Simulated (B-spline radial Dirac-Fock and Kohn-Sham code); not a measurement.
**Ionisation of each subshell: Pr³⁺**

System: praseodymium as Pr³⁺, configuration [Xe] 4f2, inside a Watson sphere of charge -3 and radius 2.7 Å (a model of the Madelung potential; inside it an electron's potential energy is raised by 16.0 eV); nuclear rms radius 4.8919 fm (A = 141).

Input of the calculation (task.json; shells as n, l, electrons):

```json
{"items": [{
  "Z": 59,
  "q": 3,
  "cfg": [[1, 0, 2], [2, 0, 2], [2, 1, 6], [3, 0, 2], [3, 1, 6], [3, 2, 10], [4, 0, 2], [4, 1, 6], [4, 2, 10], [4, 3, 2], [5, 0, 2], [5, 1, 6]],
  "A": 141,
  "rrms": 4.8919,
  "watson": [-3, 2.7],
  "do": ["binding"]
}]}
```

Launch: `python xray_run.py task.json out`

Calculated with a B-spline atomic structure program, using ΔSCF Dirac-Fock with Breit, self-energy and vacuum polarisation, finite nucleus, configuration average. Correlation and solid-state effects are left out. Energies are counted from the vacuum level.

All terms are in eV, carry their sign (relaxation lowers the binding energy) and add up to the binding energy; ⟨r⟩ is the mean radius of the orbital in the initial state.

```
subshell  −ε (Koopmans)  relaxation    Gaunt  retardation     QED  binding energy  ⟨r⟩ (bohr)
       K        42244.3      -71.16  -119.09        10.07  -56.01         42008.1       0.024
      L1         6918.0      -38.54   -11.67         0.74   -7.36          6861.2       0.102
      L2         6521.7      -42.43   -20.57         2.29    0.40          6461.4       0.086
      L3         6037.9      -40.67   -14.64         2.83   -0.42          5985.0       0.092
      M1         1551.9      -17.78    -1.78         0.07   -1.58          1530.9       0.271
      M2         1382.7      -18.44    -3.37         0.34    0.07          1361.3       0.261
      M3         1284.7      -17.69    -2.21         0.46   -0.08          1265.1       0.273
      M4          993.1      -19.60    -1.15         0.07    0.15           972.6       0.245
      M5          972.3      -19.30    -0.65         0.08    0.09           952.5       0.248
      N1          340.9       -6.43    -0.30         0.01   -0.35           333.8       0.621
      N2          275.2       -6.21    -0.61         0.06    0.03           268.4       0.639
      N3          253.8       -5.84    -0.36         0.09   -0.01           247.7       0.665
      N4          143.8       -5.36    -0.08         0.00    0.04           138.4       0.718
      N5          140.0       -5.23     0.01         0.00    0.03           134.8       0.728
    N6,7          23.12       -3.22     0.14        -0.02    0.02           20.03       0.980
      O1          59.88       -0.84    -0.04         0.00   -0.06           58.94       1.489
      O2          39.17       -0.74    -0.08         0.01    0.01           38.37       1.642
      O3          35.84       -0.65    -0.04         0.01    0.00           35.17       1.712
```

For the deepest level, K (1s), the Breit terms make up -0.260 % of the binding energy, QED -0.133 % and orbital relaxation -0.169 %.

Spin-orbit splittings: 2p 476.3 eV, 3p 96.17 eV, 3d 20.08 eV, 4p 20.76 eV, 4d 3.61 eV, 5p 3.20 eV.
